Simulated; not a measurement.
Computed with an electronic-structure code on PBE0-D4/def2-TZVP structures; ΔE is electronic, products minus reactants. CBS: MP2 limit from def2 TZ/QZ plus the TZ coupled-cluster correction, frozen cores. DFT in def2-TZVPP. For Ge, Se outer-core shells are correlated without core-valence functions, which leaves a few kJ/mol of doubt a bond. Scalar relativity is left out up to krypton. One conformer a species, not always the lowest. Close contacts that the SMILES don't draw, and that count in the energies: Se···Al 2.72 Å in `[OH][AlH][CH2][SeH]`.

`C[O][GeH]([F])[O]C` + `[OH][AlH][CH2][SeH]` → `C[O][GeH]([F])[SeH]` + `CO[CH2][AlH][OH]`  (redistribution)

`C[O][GeH]([F])[O]C`:

Z-matrix (Å, degrees):
```
C
O 1 1.414
H 1 1.091 2 107.6
H 1 1.094 2 111.8 3 119.2
H 1 1.097 2 111.9 3 -118.6
Ge 2 1.754 1 120.6 3 -177.3
O 6 1.742 2 107.5 1 166.3
F 6 1.738 2 105.6 1 49.4
H 6 1.524 2 116.0 1 -70.3
C 7 1.418 6 120.4 2 -50.1
H 10 1.094 7 111.4 6 -66.6
H 10 1.094 7 111.6 6 55.5
H 10 1.091 7 107.3 6 174.6
```

`[OH][AlH][CH2][SeH]`:

Z-matrix (Å, degrees):
```
Al
C 1 1.940
Se 1 2.721 2 47.3
O 1 1.701 2 115.4 3 -101.1
H 1 1.583 2 122.1 3 82.2
H 2 1.091 1 115.3 3 104.1
H 2 1.086 1 126.3 3 -111.4
H 3 1.470 1 85.1 2 102.4
H 4 0.955 1 122.8 2 169.3
```

`C[O][GeH]([F])[SeH]`:

Z-matrix (Å, degrees):
```
C
O 1 1.414
H 1 1.094 2 111.3
H 1 1.091 2 107.5 3 119.0
H 1 1.096 2 111.8 3 -121.9
Ge 2 1.753 1 121.1 3 71.4
Se 6 2.343 2 112.9 1 50.3
F 6 1.738 2 107.4 1 -64.6
H 6 1.527 2 106.3 1 178.4
H 7 1.469 6 90.0 2 -104.8
```

`CO[CH2][AlH][OH]`:

Z-matrix (Å, degrees):
```
C
O 1 1.395
H 1 1.104 2 111.9
H 1 1.091 2 108.0 3 -119.3
H 1 1.100 2 111.7 3 120.9
C 2 1.422 1 111.9 3 -59.2
Al 6 1.986 2 112.5 1 75.0
H 6 1.097 2 106.2 1 -166.3
H 6 1.102 2 110.4 1 -52.8
O 7 1.698 6 118.5 2 13.5
H 7 1.582 6 124.8 2 -169.4
H 10 0.957 7 121.2 6 1.0
```

| level | ΔE (kJ/mol) |
| --- | --- |
| PBE-D4 | 38.8 |
| r2SCAN-D4 | 50.5 |
| ωB97M-V | 48.4 |
| B2PLYP | 52.1 |

(1) What does CCSD(T)/CBS give? (Best estimate.)

Largest T1 diagnostic among the species: 0.012.

Results:

(1) The calculation gave: +57.8 kJ/mol. The listed levels differ from it by -19.0, -7.3, -9.4, -5.7 kJ/mol.

From PBE to PBE0 (25 % exact exchange), in def2-TZVPP and without D4, ΔE moves by +5.5 kJ/mol. In def2-TZVPP, CCSD(T) changes the Hartree–Fock value by +3.9 kJ/mol (the triples alone add +0.4 kJ/mol) and MP2 changes it by +8.8 kJ/mol.

CCSD(T)/CBS has its own doubt, a few kJ/mol and more with outer-core shells, so smaller differences from it don't rank the levels.

Wall times of runs on species here (9 to 13 atoms): PBE-D4/def2-TZVPP single point (4 runs), 1.7 to 4.6 s each on 2 to 4 threads, plus one NVIDIA H100 GPU for one of the runs; r2SCAN-D4/def2-TZVPP single point (4 runs), 2.7 to 8 s each on 2 to 4 threads, plus one NVIDIA H100 GPU for one of the runs; PBE0-D4/def2-TZVP relaxation (4 runs), 17 s to 1.9 min each on 2 to 4 threads, plus one NVIDIA H100 GPU for 2 of the runs; PBE0-D4/def2-TZVP vibrational analysis (2 runs), 2 min each on 4 threads. They ran on various AMD EPYC, Arm Neoverse and Intel Xeon processors (where recorded). Some hosts and some GPUs were shared with other jobs. The program was a development build.
